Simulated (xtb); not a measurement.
xtb input:

```bash
xtb mol.xyz --gfn 2 --sp --chrg 1 --uhf 1
```
mol.xyz:
```
2

In    -0.00000000    -0.00000000    -0.60420182
Cl     0.00000000     0.00000000     1.74152289
```

Q: Predict the final energy.

A: -5.34562 Eh (GFN2-xTB).
